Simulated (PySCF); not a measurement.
PySCF input (CCSD(T)/cc-pVDZ):

```python
from pyscf import gto, scf, mp, cc as ccmod

mol = gto.M(
    atom='''
    B    -0.21756151   -0.02968215   -0.05443514
    H     0.43587359   -0.51872381    0.89116301
    H     0.65193396    0.66713454   -0.61898733
    ''',
    basis='cc-pvdz',
    charge=-1,
    spin=0,
    verbose=4,
)

mf = scf.RHF(mol)
mf.conv_tol = 1e-10
mf.max_cycle = 100
mf.kernel()
mp2 = mp.MP2(mf, frozen=1).run()
cc = ccmod.CCSD(mf, frozen=1)
cc.max_cycle = 100
cc.kernel()
et = cc.ccsd_t()
print(f'E(CCSD(T)) = {cc.e_tot + et:.9f}')
```

Output:

```
PySCF version 2.14.0

[INPUT] verbose = 4
[INPUT] num. atoms = 3
[INPUT] num. electrons = 8
[INPUT] charge = -1
[INPUT] spin (= nelec alpha-beta = 2S) = 0
[INPUT] symmetry False subgroup None
[INPUT] Mole.unit = angstrom
[INPUT] Symbol           X                Y                Z      unit          X                Y                Z       unit  Magmom
[INPUT]  1 B     -0.217561510000  -0.029682150000  -0.054435140000 AA   -0.411131669147  -0.056091134288  -0.102867506152 Bohr   0.0
[INPUT]  2 H      0.435873590000  -0.518723810000   0.891163010000 AA    0.823681710031  -0.980245935191   1.684054021243 Bohr   0.0
[INPUT]  3 H      0.651933960000   0.667134540000  -0.618987330000 AA    1.231976635703   1.260701568838  -1.169716528276 Bohr   0.0

nuclear repulsion = 4.51027714932297
number of shells = 11
number of NR pGTOs = 40
number of NR cGTOs = 24
basis = cc-pvdz
ecp = {}

******** <class 'pyscf.scf.hf.RHF'> ********
method = RHF
initial guess = minao
damping factor = 0
level_shift factor = 0
DIIS = <class 'pyscf.scf.diis.CDIIS'>
diis_start_cycle = 1
diis_space = 8
diis_damp = 0
SCF conv_tol = 1e-10
SCF conv_tol_grad = None
SCF max_cycles = 100
direct_scf = True
direct_scf_tol = 1e-13
Set gradient conv threshold to 1e-05
Initial guess from minao.
init E= -25.4720303060196
  HOMO = -0.110375937507248  LUMO = 0.0010455446438038  gap/eV = 3.03193
cycle= 1 E= -25.6786912248575  delta_E= -0.207  |g|= 0.166  |ddm|= 1.46
  HOMO = 0.02718360307093  LUMO = 0.347190178124923  gap/eV = 8.70782
cycle= 2 E= -25.6935016815554  delta_E= -0.0148  |g|= 0.0422  |ddm|= 0.41
  HOMO = 0.000333660872671171  LUMO = 0.325106653328034  gap/eV = 8.83752
cycle= 3 E= -25.6948918609807  delta_E= -0.00139  |g|= 0.014  |ddm|= 0.21
  HOMO = 0.00495695180313449  LUMO = 0.329069476888058  gap/eV = 8.81955
cycle= 4 E= -25.695118150272  delta_E= -0.000226  |g|= 0.00374  |ddm|= 0.112
  HOMO = 0.0052279448098056  LUMO = 0.329127352969162  gap/eV = 8.81375
cycle= 5 E= -25.6951417532089  delta_E= -2.36e-05  |g|= 0.000584  |ddm|= 0.0541
  HOMO = 0.00518231240273659  LUMO = 0.329091459375526  gap/eV = 8.81402
cycle= 6 E= -25.6951422747243  delta_E= -5.22e-07  |g|= 7.87e-05  |ddm|= 0.00894
  HOMO = 0.00517539042456283  LUMO = 0.329095278967608  gap/eV = 8.81431
cycle= 7 E= -25.6951422803984  delta_E= -5.67e-09  |g|= 1.39e-05  |ddm|= 0.00052
  HOMO = 0.00517253618864943  LUMO = 0.329094237731028  gap/eV = 8.81436
cycle= 8 E= -25.6951422805751  delta_E= -1.77e-10  |g|= 2.72e-06  |ddm|= 5.39e-05
  HOMO = 0.00517230657451462  LUMO = 0.329094501613585  gap/eV = 8.81437
cycle= 9 E= -25.6951422805825  delta_E= -7.39e-12  |g|= 3.87e-07  |ddm|= 1.58e-05
  HOMO = 0.00517232032737569  LUMO = 0.32909453959497  gap/eV = 8.81437
Extra cycle  E= -25.6951422805826  delta_E= -3.55e-14  |g|= 1.44e-07  |ddm|= 1.24e-06
converged SCF energy = -25.6951422805826

******** <class 'pyscf.mp.mp2.RMP2'> ********
nocc = 3, nmo = 23
frozen orbitals 1
E(RMP2) = -25.7898621860633  E_corr = -0.0947199054806974
E(SCS-RMP2) = -25.7983406843116  E_corr = -0.103198403729019
E_corr(same-spin) = -0.0120755571320976
E_corr(oppo-spin) = -0.0826443483485997

******** <class 'pyscf.cc.ccsd.CCSD'> ********
CC2 = 0
CCSD nocc = 3, nmo = 23
frozen orbitals 1
max_cycle = 100
direct = 0
conv_tol = 1e-07
conv_tol_normt = 1e-05
diis_space = 6
diis_start_cycle = 0
diis_start_energy_diff = 1e+09
Init t2, MP2 energy = -25.7898621856371  E_corr(MP2) -0.0947199050545426
Init E_corr(CCSD) = -0.0947199050545558
cycle = 1  E_corr(CCSD) = -0.113354850449199  dE = -0.0186349454  norm(t1,t2) = 0.0472425
cycle = 2  E_corr(CCSD) = -0.118241190072005  dE = -0.00488633962  norm(t1,t2) = 0.023816
cycle = 3  E_corr(CCSD) = -0.122124064107493  dE = -0.00388287404  norm(t1,t2) = 0.0156645
cycle = 4  E_corr(CCSD) = -0.121877817046397  dE = 0.000246247061  norm(t1,t2) = 0.0062644
cycle = 5  E_corr(CCSD) = -0.121921468849993  dE = -4.36518036e-05  norm(t1,t2) = 0.00141425
cycle = 6  E_corr(CCSD) = -0.121915179488898  dE = 6.2893611e-06  norm(t1,t2) = 0.000419291
cycle = 7  E_corr(CCSD) = -0.121913006621089  dE = 2.17286781e-06  norm(t1,t2) = 0.000136504
cycle = 8  E_corr(CCSD) = -0.121912818172556  dE = 1.88448533e-07  norm(t1,t2) = 4.25449e-05
cycle = 9  E_corr(CCSD) = -0.121912455912876  dE = 3.6225968e-07  norm(t1,t2) = 1.44384e-05
cycle = 10  E_corr(CCSD) = -0.1219123867308  dE = 6.91820757e-08  norm(t1,t2) = 3.62104e-06
CCSD converged
E(CCSD) = -25.81705466731336  E_corr = -0.1219123867308
CCSD(T) correction = -0.00262315929419276
E(CCSD(T)) = -25.819677827
```
